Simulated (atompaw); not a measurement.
# Building the PAW (atompaw) potential for protactinium (Pa) (PBE, scalar-relativistic).

The input file (atompaw 4.2.0.5):

```
Pa 91
GGA-PBE scalarrelativistic loggrid 2001 logderivrange -2 5 176
7 7 6 5 0 0
7 1 0
6 2 2
5 3 1
0 0 0
c
c
c
c
c
c
v
c
c
c
c
c
v
c
c
c
v
c
v
3
3.00 2.60 2.75 2.60
y
2.8
n
y
4.1
n
y
0.1
n
y
1.4
n
custom rrkj gramschmidtortho sinc
bessel
3.00
3.00
3.00
3.00
3.00
3.00
1.65
1.65
PWSCFOUT
UPFDX 0.0125d0 UPFXMIN -7.d0 UPFZMESH 91.d0
END
```

Command:

```bash
atompaw < Pa.input > Pa.log
```

Output (summary file):

```
Completed calculations for Pa (AE)

 Exchange-correlation type: GGA, Perdew-Burke-Ernzerhof

 Radial integration grid is logarithmic
 r0 =   7.6178356E-05 h =   6.9322304E-03   n =      2001 rmax =   8.0000000E+01

 Scalar relativistic calculation

 AEatom converged in  35 iterations
   nz     =  91.00
   delta  =       4.947187856837E-15

 All Electron Orbital energies:
  n  l      occupancy      energy
  1  0      2.0000000E+00 -8.3096701E+03
  2  0      2.0000000E+00 -1.5474248E+03
  3  0      2.0000000E+00 -3.8943366E+02
  4  0      2.0000000E+00 -9.8735369E+01
  5  0      2.0000000E+00 -2.1985912E+01
  6  0      2.0000000E+00 -3.5522821E+00
  7  0      2.0000000E+00 -3.3115461E-01
  2  1      6.0000000E+00 -1.2895297E+03
  3  1      6.0000000E+00 -3.1767869E+02
  4  1      6.0000000E+00 -7.5297914E+01
  5  1      6.0000000E+00 -1.4794635E+01
  6  1      6.0000000E+00 -1.7918969E+00
  7  1      0.0000000E+00 -9.0658482E-02
  3  2      1.0000000E+01 -2.5459278E+02
  4  2      1.0000000E+01 -5.1418332E+01
  5  2      1.0000000E+01 -7.1451784E+00
  6  2      2.0000000E+00 -2.2883364E-01
  4  3      1.4000000E+01 -2.5979336E+01
  5  3      1.0000000E+00 -3.7693451E-01

 Total energy
   Total                    :   -54411.75245023283787

 ---
 Completed calculations for Pa (SC)

 Exchange-correlation type: GGA, Perdew-Burke-Ernzerhof

 Radial integration grid is logarithmic
 r0 =   7.6178356E-05 h =   6.9322304E-03   n =      2001 rmax =   8.0000000E+01

 Scalar relativistic calculation

 SCatom converged in   4 iterations
   nz     =  91.00
   delta  =       2.088613871261E-15

 Valence Electron Orbital energies:
  n  l      occupancy      energy
   7  0      2.0000000E+00 -3.3115461E-01
   7  1      0.0000000E+00 -9.0658478E-02
   6  2      2.0000000E+00 -2.2883364E-01
   5  3      1.0000000E+00 -3.7693451E-01

 Total energy
   Total                    :   -54411.75245023842581
   Valence                  :     -928.75891373533307

 PAW parameters:
       lmax =            3
         rc =    3.0133648230640806
        irc =         1528
   rc_shape =    2.6051142603703599
    rc_vloc =    2.7536738258892535
    rc_core =    2.6051142603703599
   Vloc: truncated form - Vps(r)=A.sin(qr)/r for r<rc
   Projector type: RRKJ pseudization + Gram-Schmidt ortho.
   Sinc^2 compensation charge shape zeroed at   2.6051E+00

 Number of basis functions     8
 No.   n  nodes  l      Energy         Cp coeff         Occ
  1    7    6    0   -0.3311546E+00  0.1000000E+01  0.2000000E+01
  2  999    7    0    0.2800000E+01  0.2157336E+00  0.0000000E+00
  3    7    5    1   -0.9065848E-01  0.1000000E+01  0.0000000E+00
  4  999    6    1    0.4100000E+01  0.2315237E+01  0.0000000E+00
  5    6    3    2   -0.2288336E+00  0.1000000E+01  0.2000000E+01
  6  999    4    2    0.1000000E+00 -0.4452405E-02  0.0000000E+00
  7    5    1    3   -0.3769345E+00  0.1000000E+01  0.1000000E+01
  8  999    2    3    0.1400000E+01  0.1639837E+00  0.0000000E+00

 Eigenvalues of overlap operator (in the basis of projectors):
    1        1.55497623E-03
    2        1.93348233E-02
    3        9.11336405E-02
    4        1.13929438E+00
    5        3.57768333E+00
    6        5.96430327E+00
    7        6.43962207E+00
    8        1.27394699E+01

 Orbital leakage outside PAW augmentation regions
   orb  is_core?  %out_of_sphere
   1 0    T           0.00
   2 0    T           0.00
   3 0    T           0.00
   4 0    T          -0.00
   5 0    T           0.00
   6 0    T           0.57
   7 0    F          76.85
   2 1    T           0.00
   3 1    T           0.00
   4 1    T           0.00
   5 1    T           0.00
   6 1    T           4.28
   7 1    F          94.91
   3 2    T           0.00
   4 2    T           0.00
   5 2    T           0.00
   6 2    F          44.07
   4 3    T           0.00
   5 3    F           3.92

 Summary of PAW energies
   Total valence energy     :   -928.75891624247879
   Smooth energy            :     16.76367935042668
   One center               :   -945.52259559290542
   Smooth kinetic           :      9.67963903862086
   Vloc energy              :      2.52496822572282
   Smooth exch-corr         :     -7.59333762483427
   One-center xc            :   -917.29335580431507
```

Note: ghost state, extra bound levels that the all-electron valence spectrum of the same l lacks: p at -24.4 eV. A true bound ghost makes a file unfit for plane-wave use.

The run took about 10 s on one core of a shared server CPU.
